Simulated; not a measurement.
Reactions of `C[S][SnH2][Cl]`.

Program: an electronic-structure code. Geometries: PBE0-D4/def2-TZVP. ΔE: electronic, gas phase. CCSD(T)/CBS adds triple-zeta CCSD(T) − MP2 to the extrapolated MP2 energy (def2 sets, frozen cores). This one scheme is used for every species. DFT in def2-TZVPP. def2 core potentials past Kr. For Ge, I, In, Mg, Se, Sn outer-core shells are correlated without core-valence functions, which leaves a few kJ/mol of doubt a bond. Scalar relativity is left out up to krypton. Each species was taken in one conformer, which may not be the lowest.

```
                                                                                     reaction  MP2/CBS(def2) (eV)  ωB97M-V (eV)
                  `C[S][SnH2][Cl]` + `O[Si@H]1S[C@H]1F` → `C[S][SnH]([F])[Cl]` + `O[SiH]1CS1`               -1.75         -1.54
                                    `C[S][SnH2][Cl]` + `NC[SeH]` → `[Cl][SnH2][SeH]` + `CSCN`               -0.37         -0.38
       `C[S][SnH2][Cl]` + `[CH3][Al]([CH3])[OH]` → `C[CH2][Al]([CH3])[OH]` + `[SH][SnH2][Cl]`                0.10          0.05
                           `C[S][SnH2][Cl]` + `CO[SiH2]S` → `C[O][SnH]([Cl])[S]C` + `[SiH3]S`                0.68          0.77
                      `C[S][SnH2][Cl]` + `[NH2][Mg][OH]` → `[OH][SnH2][Cl]` + `C[S][Mg][NH2]`                0.55          0.44
                                `C[S][SnH2][Cl]` + `CB(O)CO` → `O[CH2][SnH2][Cl]` + `CSB(C)O`                0.13          0.16
              `C[S][SnH2][Cl]` + `[F][In]([F])[SeH]` → `C[Se][In]([F])[F]` + `[SH][SnH2][Cl]`               -0.06         -0.05
                                `C[S][SnH2][Cl]` + `CC(Cl)I` → `C[S][SnH2][CH3]` + `ClC(Cl)I`                1.72          1.74
                                   `C[S][SnH2][Cl]` + silanol → `[SiH3][O][SnH2][Cl]` + CH₃SH                0.28          0.23
`C[S][SnH2][Cl]` + `[CH3][Ge]([F])([F])[C]#N` → `N#[C][SnH2][Cl]` + `C[S][Ge]([CH3])([F])[F]`                0.07          0.03
```

Question: Give the CCSD(T)/CBS values in the same order. (Best estimate.)

Answer: The calculation gave: -1.65, -0.36, 0.07, 0.68, 0.47, 0.14, -0.06, 1.72, 0.22, 0.05 eV.

Largest T1 diagnostic: 0.015, for `[F][In]([F])[SeH]`.

Wall times of runs on species here (5 to 14 atoms): PBE0-D4/def2-TZVPP single point (30 runs), 0.35 to 6.5 s each on 2 to 4 threads, plus one NVIDIA H100 GPU for 2 of the runs; wB97M-V/def2-TZVPP single point (30 runs), 1.1 to 25 s each on 2 to 4 threads, plus one NVIDIA H100 GPU for 2 of the runs; PBE0-D4/def2-TZVP relaxation (30 runs), 2.7 s to 1.9 min each on 2 to 4 threads, plus one NVIDIA H100 GPU for 3 of the runs; PBE0-D4/def2-TZVP vibrational analysis (27 runs), 7.5 s to 5.9 min each on 2 to 4 threads, plus one NVIDIA H100 GPU for 2 of the runs. They ran on various AMD EPYC, Arm Neoverse and Intel Xeon processors (where recorded). Some hosts and some GPUs were shared, and the program was a development build.
